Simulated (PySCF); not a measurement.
PySCF input file for C₂H₅BO₃, SMILES CC(=O)OBO, ωB97X/def2-TZVP. Geometry: PBE0-D3(BJ)/def2-SVP. This is a generated structure with no PubChem entry under its InChIKey; it may be hypothetical. Other conformers were not sampled.

```python
import numpy as np
from pyscf import gto, scf, dft, lo
from pyscf.data import radii
from pyscf.prop.polarizability import rks as pol

mol = gto.M(
    atom='''
    B    -0.41316453    0.99100539    1.02688137
    H    -1.31538296    1.59463618    0.51609147
    O     0.32161486    0.03107146    0.34559655
    C    -0.07342653   -0.50675644   -0.84310346
    C     1.07654644   -1.16096068   -1.54567184
    O    -1.20166420   -0.46595609   -1.23461021
    H     0.73316768   -1.61442220   -2.48161547
    H     1.52317981   -1.92556750   -0.89314593
    H     1.85923307   -0.41487836   -1.74886008
    O    -0.04937956    1.27143456    2.29069234
    H     0.68233662    0.71910807    2.59234538
    ''',
    basis='def2-TZVP',
    charge=0,
    spin=0,
    max_memory=1600,
    verbose=4,
)
mf = dft.RKS(mol, xc='wb97x').density_fit(auxbasis='def2-universal-jkfit')
mf.grids.level = 3
mf.conv_tol = 1e-10
mf.max_cycle = 100
mf.kernel()
mf.analyze()

# [left out here: the lines that compute and print the populations, bond orders and multipoles]
```

It prints:

```
[...]
MO #162 energy= 3.87321332232161   occ= 0
MO #163 energy= 3.91696241427335   occ= 0
MO #164 energy= 3.9776835219203    occ= 0
MO #165 energy= 3.99105242663455   occ= 0
MO #166 energy= 4.0306129129942    occ= 0
MO #167 energy= 4.09900636365883   occ= 0
MO #168 energy= 4.20567429531968   occ= 0
MO #169 energy= 4.43481380231912   occ= 0
MO #170 energy= 4.47174740804449   occ= 0
MO #171 energy= 4.52682570373896   occ= 0
MO #172 energy= 4.63272311219351   occ= 0
MO #173 energy= 4.6996187622582    occ= 0
MO #174 energy= 4.82284425843127   occ= 0
MO #175 energy= 5.26433136249183   occ= 0
MO #176 energy= 5.27697603546767   occ= 0
MO #177 energy= 5.2858336263786    occ= 0
MO #178 energy= 5.38080052564724   occ= 0
MO #179 energy= 5.40054534573766   occ= 0
MO #180 energy= 5.4172344725322    occ= 0
MO #181 energy= 5.52275341941519   occ= 0
MO #182 energy= 5.5772345880071    occ= 0
MO #183 energy= 5.64299039149167   occ= 0
MO #184 energy= 5.70486911603461   occ= 0
MO #185 energy= 5.72461734204506   occ= 0
MO #186 energy= 5.7562073203087    occ= 0
MO #187 energy= 5.80002598891055   occ= 0
MO #188 energy= 5.87092425936268   occ= 0
MO #189 energy= 6.04844931718392   occ= 0
MO #190 energy= 6.22164316828309   occ= 0
MO #191 energy= 6.26024519073221   occ= 0
MO #192 energy= 6.31039048448575   occ= 0
MO #193 energy= 6.41086931919999   occ= 0
MO #194 energy= 6.44170385187208   occ= 0
MO #195 energy= 6.50940327132583   occ= 0
MO #196 energy= 6.52681305231216   occ= 0
MO #197 energy= 6.579583411464     occ= 0
MO #198 energy= 6.69688193289028   occ= 0
MO #199 energy= 6.7600644086111    occ= 0
MO #200 energy= 6.78551737438774   occ= 0
MO #201 energy= 6.82235612993575   occ= 0
MO #202 energy= 6.87202769206702   occ= 0
MO #203 energy= 6.89061689198446   occ= 0
MO #204 energy= 6.96635599826753   occ= 0
MO #205 energy= 7.00527202045723   occ= 0
MO #206 energy= 7.11692121328467   occ= 0
MO #207 energy= 7.19592527704244   occ= 0
MO #208 energy= 7.2487552246238    occ= 0
MO #209 energy= 7.35867907803861   occ= 0
MO #210 energy= 7.43715868555946   occ= 0
MO #211 energy= 15.6054865340353   occ= 0
MO #212 energy= 22.3530466515366   occ= 0
MO #213 energy= 23.3014071525096   occ= 0
MO #214 energy= 43.4730253976444   occ= 0
MO #215 energy= 43.8556226498961   occ= 0
MO #216 energy= 43.9171362736028   occ= 0
 ** Mulliken pop on meta-lowdin orthogonal AOs  **
 ** Mulliken pop  **
pop of  0 B 1s            1.99971
pop of  0 B 2s            0.74772
pop of  0 B 3s            0.00712
pop of  0 B 4s            0.00045
pop of  0 B 5s            0.00100
pop of  0 B 2px           0.64203
pop of  0 B 2py           0.54874
pop of  0 B 2pz           0.61320
pop of  0 B 3px           0.00988
pop of  0 B 3py           0.00977
pop of  0 B 3pz           0.01310
pop of  0 B 4px           0.00073
pop of  0 B 4py           0.00091
pop of  0 B 4pz           0.00249
pop of  0 B 3dxy          0.00201
pop of  0 B 3dyz          0.00369
pop of  0 B 3dz^2         0.00322
pop of  0 B 3dxz          0.00379
pop of  0 B 3dx2-y2       0.00232
pop of  0 B 4dxy          0.00055
pop of  0 B 4dyz          0.00059
pop of  0 B 4dz^2         0.00045
pop of  0 B 4dxz          0.00051
pop of  0 B 4dx2-y2       0.00024
pop of  0 B 4f-3          0.00042
pop of  0 B 4f-2          0.00055
pop of  0 B 4f-1          0.00047
pop of  0 B 4f+0          0.00036
pop of  0 B 4f+1          0.00034
pop of  0 B 4f+2          0.00029
pop of  0 B 4f+3          0.00016
pop of  1 H 1s            0.98575
pop of  1 H 2s            0.00475
pop of  1 H 3s            0.00137
pop of  1 H 2px           0.00107
pop of  1 H 2py           0.00048
pop of  1 H 2pz           0.00043
pop of  2 O 1s            1.99996
pop of  2 O 2s            1.54176
pop of  2 O 3s            0.00378
pop of  2 O 4s            0.00120
pop of  2 O 5s            0.00007
pop of  2 O 2px           1.76753
pop of  2 O 2py           1.61183
pop of  2 O 2pz           1.46175
pop of  2 O 3px           0.00429
pop of  2 O 3py           0.00307
pop of  2 O 3pz           0.00387
pop of  2 O 4px           0.00073
pop of  2 O 4py           0.00061
pop of  2 O 4pz           0.00050
pop of  2 O 3dxy          0.00240
pop of  2 O 3dyz          0.00171
pop of  2 O 3dz^2         0.00163
pop of  2 O 3dxz          0.00203
pop of  2 O 3dx2-y2       0.00112
pop of  2 O 4dxy          0.00025
pop of  2 O 4dyz          0.00023
pop of  2 O 4dz^2         0.00012
pop of  2 O 4dxz          0.00017
pop of  2 O 4dx2-y2       0.00010
pop of  2 O 4f-3          0.00004
pop of  2 O 4f-2          0.00039
pop of  2 O 4f-1          0.00031
pop of  2 O 4f+0          0.00026
pop of  2 O 4f+1          0.00011
pop of  2 O 4f+2          0.00018
pop of  2 O 4f+3          0.00010
pop of  3 C 1s            1.99992
pop of  3 C 2s            0.87678
pop of  3 C 3s            0.00862
pop of  3 C 4s            0.00118
pop of  3 C 5s            0.00030
pop of  3 C 2px           0.90214
pop of  3 C 2py           0.79671
pop of  3 C 2pz           0.80434
pop of  3 C 3px           0.01446
pop of  3 C 3py           0.00389
pop of  3 C 3pz           0.00861
pop of  3 C 4px           0.00127
pop of  3 C 4py           0.00035
pop of  3 C 4pz           0.00079
pop of  3 C 3dxy          0.00469
pop of  3 C 3dyz          0.00278
pop of  3 C 3dz^2         0.00386
pop of  3 C 3dxz          0.00423
pop of  3 C 3dx2-y2       0.00174
pop of  3 C 4dxy          0.00035
pop of  3 C 4dyz          0.00015
pop of  3 C 4dz^2         0.00042
pop of  3 C 4dxz          0.00075
pop of  3 C 4dx2-y2       0.00044
pop of  3 C 4f-3          0.00059
pop of  3 C 4f-2          0.00041
pop of  3 C 4f-1          0.00042
pop of  3 C 4f+0          0.00045
pop of  3 C 4f+1          0.00042
pop of  3 C 4f+2          0.00083
pop of  3 C 4f+3          0.00074
pop of  4 C 1s            1.99991
pop of  4 C 2s            1.02808
pop of  4 C 3s            0.00257
pop of  4 C 4s            0.00146
pop of  4 C 5s            0.00008
pop of  4 C 2px           1.08122
pop of  4 C 2py           1.12048
pop of  4 C 2pz           1.12105
pop of  4 C 3px           0.00439
pop of  4 C 3py           0.00288
pop of  4 C 3pz           0.00375
pop of  4 C 4px           0.00083
pop of  4 C 4py           0.00036
pop of  4 C 4pz           0.00037
pop of  4 C 3dxy          0.00155
pop of  4 C 3dyz          0.00156
pop of  4 C 3dz^2         0.00119
pop of  4 C 3dxz          0.00169
pop of  4 C 3dx2-y2       0.00054
pop of  4 C 4dxy          0.00020
pop of  4 C 4dyz          0.00030
pop of  4 C 4dz^2         0.00037
pop of  4 C 4dxz          0.00014
pop of  4 C 4dx2-y2       0.00035
pop of  4 C 4f-3          0.00027
pop of  4 C 4f-2          0.00095
pop of  4 C 4f-1          0.00053
pop of  4 C 4f+0          0.00022
pop of  4 C 4f+1          0.00019
pop of  4 C 4f+2          0.00006
pop of  4 C 4f+3          0.00019
pop of  5 O 1s            1.99995
pop of  5 O 2s            1.67073
pop of  5 O 3s            0.00958
pop of  5 O 4s            0.00052
pop of  5 O 5s            0.00007
pop of  5 O 2px           1.51261
pop of  5 O 2py           1.50534
pop of  5 O 2pz           1.70231
pop of  5 O 3px           0.00232
pop of  5 O 3py           0.00266
pop of  5 O 3pz           0.00430
pop of  5 O 4px           0.00008
pop of  5 O 4py           0.00019
pop of  5 O 4pz           0.00029
pop of  5 O 3dxy          0.00323
pop of  5 O 3dyz          0.00044
pop of  5 O 3dz^2         0.00205
pop of  5 O 3dxz          0.00481
pop of  5 O 3dx2-y2       0.00607
pop of  5 O 4dxy          0.00012
pop of  5 O 4dyz          0.00001
pop of  5 O 4dz^2         0.00011
pop of  5 O 4dxz          0.00030
pop of  5 O 4dx2-y2       0.00041
pop of  5 O 4f-3          0.00015
pop of  5 O 4f-2          0.00006
pop of  5 O 4f-1          0.00001
pop of  5 O 4f+0          0.00017
pop of  5 O 4f+1          0.00019
pop of  5 O 4f+2          0.00029
pop of  5 O 4f+3          0.00034
pop of  6 H 1s            0.85334
pop of  6 H 2s            0.00515
pop of  6 H 3s            0.00251
pop of  6 H 2px           0.00011
pop of  6 H 2py           0.00016
pop of  6 H 2pz           0.00064
pop of  7 H 1s            0.85175
pop of  7 H 2s            0.00454
pop of  7 H 3s            0.00234
pop of  7 H 2px           0.00022
pop of  7 H 2py           0.00044
pop of  7 H 2pz           0.00025
pop of  8 H 1s            0.85270
pop of  8 H 2s            0.00450
pop of  8 H 3s            0.00234
pop of  8 H 2px           0.00051
pop of  8 H 2py           0.00033
pop of  8 H 2pz           0.00006
pop of  9 O 1s            1.99996
pop of  9 O 2s            1.55672
pop of  9 O 3s            0.00281
pop of  9 O 4s            0.00103
pop of  9 O 5s            0.00003
pop of  9 O 2px           1.57736
pop of  9 O 2py           1.71161
pop of  9 O 2pz           1.62043
pop of  9 O 3px           0.00379
pop of  9 O 3py           0.00281
pop of  9 O 3pz           0.00409
pop of  9 O 4px           0.00038
pop of  9 O 4py           0.00051
pop of  9 O 4pz           0.00038
pop of  9 O 3dxy          0.00378
pop of  9 O 3dyz          0.00215
pop of  9 O 3dz^2         0.00383
pop of  9 O 3dxz          0.00148
pop of  9 O 3dx2-y2       0.00117
pop of  9 O 4dxy          0.00023
pop of  9 O 4dyz          0.00016
pop of  9 O 4dz^2         0.00031
pop of  9 O 4dxz          0.00017
pop of  9 O 4dx2-y2       0.00007
pop of  9 O 4f-3          0.00022
pop of  9 O 4f-2          0.00024
pop of  9 O 4f-1          0.00007
pop of  9 O 4f+0          0.00037
pop of  9 O 4f+1          0.00029
pop of  9 O 4f+2          0.00008
pop of  9 O 4f+3          0.00007
pop of  10 H 1s           0.63113
pop of  10 H 2s           0.00805
pop of  10 H 3s           0.00627
pop of  10 H 2px          0.00107
pop of  10 H 2py          0.00115
pop of  10 H 2pz          0.00099
 [note: PySCF takes these on meta-Lowdin orbitals]
 ** Mulliken atomic charges  **
charge of    0B =      0.38320
charge of    1H =      0.00614
charge of    2O =     -0.41208
charge of    3C =      0.55737
charge of    4C =     -0.37773
charge of    5O =     -0.42973
charge of    6H =      0.13808
charge of    7H =      0.14046
charge of    8H =      0.13956
charge of    9O =     -0.49661
charge of   10H =      0.35134
Dipole moment(X, Y, Z, Debye):  3.25539, -1.18098,  0.26201
Mulliken charges [ 0.2527  0.0214 -0.3375  0.3872 -0.3593 -0.3259  0.1442  0.1397  0.1413
 -0.3974  0.3335] spin [0. 0. 0. 0. 0. 0. 0. 0. 0. 0. 0.]
lowdin charges [-0.6931  0.0598  0.3655 -0.4519 -0.2557  0.1459  0.1367  0.1406  0.1408
  0.1983  0.2131] spin [0. 0. 0. 0. 0. 0. 0. 0. 0. 0. 0.]
meta_lowdin charges [ 0.3832  0.0061 -0.4121  0.5574 -0.3777 -0.4297  0.1381  0.1405  0.1396
 -0.4966  0.3513] spin [0. 0. 0. 0. 0. 0. 0. 0. 0. 0. 0.]
IAO charges [ 0.4341 -0.0011 -0.4374  0.5711 -0.4675 -0.4385  0.1687  0.1698  0.1689
 -0.5381  0.37  ] spin [0. 0. 0. 0. 0. 0. 0. 0. 0. 0. 0.]
bond order B1-H2: Mayer 0.996, Wiberg (Lowdin) 0.902
bond order B1-O3: Mayer 1.063, Wiberg (Lowdin) 1.688
bond order B1-C4: Mayer 0.025, Wiberg (Lowdin) 0.261
bond order O3-C4: Mayer 1.048, Wiberg (Lowdin) 1.501
bond order O3-C5: Mayer -0.005, Wiberg (Lowdin) 0.136
bond order C4-C5: Mayer 0.968, Wiberg (Lowdin) 1.256
bond order O3-O6: Mayer 0.018, Wiberg (Lowdin) 0.156
bond order C4-O6: Mayer 2.067, Wiberg (Lowdin) 2.707
bond order C5-O6: Mayer -0.006, Wiberg (Lowdin) 0.169
bond order C5-H7: Mayer 0.981, Wiberg (Lowdin) 0.896
bond order C5-H8: Mayer 0.954, Wiberg (Lowdin) 0.884
bond order C5-H9: Mayer 0.953, Wiberg (Lowdin) 0.884
bond order B1-O10: Mayer 1.390, Wiberg (Lowdin) 2.088
bond order O3-O10: Mayer -0.016, Wiberg (Lowdin) 0.103
bond order B1-H11: Mayer 0.027, Wiberg (Lowdin) 0.158
bond order O10-H11: Mayer 0.868, Wiberg (Lowdin) 0.933
dipole / D [ 3.2554 -1.181   0.262 ] traceless quadrupole (Buckingham) / D A [[-1.5799 -1.0793 -2.0111]
 [-1.0793  0.0508 -3.3117]
 [-2.0111 -3.3117  1.5291]]
ESP charges [ 0.656  -0.1051 -0.5789  0.9194 -0.7509 -0.5532  0.206   0.2164  0.2101
 -0.6743  0.4545]
Isotropic polarizability 46.7525104712
Polarizability anisotropy 8.65000669562
 [note: PySCF forms this from the diagonal elements alone, so it depends on the axes; the off-diagonal elements here (xy -4.11, xz 2.32, yz 7.90 bohr^3) make the true anisotropy much larger]
```

Self-consistency was reached.

Cost: about 120 core-seconds (a rough figure).
